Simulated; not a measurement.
Exchange energies: the exact (Fock) value of the Kohn-Sham orbitals and density-functional approximations, as 100 (|E| - |E exact|)/|E exact|, negative where the magnitude is too small. Species: Ce4+ [Xe]; Cs4+ [Kr] 4d10 5s2 5p3; K [Ar] 4s1; Sn3+ [Kr] 4d10 5s1. All-electron calculation, non-relativistic Kohn-Sham, LDA (Slater exchange, Perdew-Wang correlation), spin-polarised, spherical densities, point nucleus. Program: a radial shooting solver on a logarithmic mesh with Libxc functionals. Every spin shell is full or empty, so the densities are truly spherical. Functionals are evaluated on that one density, not self-consistently.

| functional | Ce4+ | Cs4+ | K | Sn3+ |
|---|---|---|---|---|
| exact (hartree) | -198.490 | -182.816 | -32.5944 | -157.950 |
| LDA | -4.59 | -4.69 | -7.46 | -4.87 |
| B88 | +0.03 | +0.03 | +0.01 | +0.02 |
| PBEsol | -2.15 | -2.20 | -3.30 | -2.28 |
| revPBE | -0.29 | -0.29 | -0.16 | -0.29 |
| RPBE | -0.24 | -0.24 | -0.03 | -0.24 |
| PW91 | 0.00 | -0.01 | -0.08 | -0.02 |
| OPTX | +1.38 | +1.33 | +0.12 | +1.24 |
| SOGGA | -2.16 | -2.21 | -3.34 | -2.29 |
| G96 | +0.38 | +0.36 | +0.12 | +0.34 |
| APBE | +0.29 | +0.29 | +0.58 | +0.30 |
| TPSS | -0.33 | -0.32 | +0.18 | -0.29 |
| r2SCAN | -0.14 | -0.13 | +0.01 | -0.10 |
| Tao-Mo | -0.83 | -0.82 | -0.21 | -0.81 |
| TASK | -2.17 | -2.19 | -2.98 | -2.22 |

Run times: 4 timed runs behind this took 0.16 to 0.24 s of wall time each, on one thread (processor not recorded).
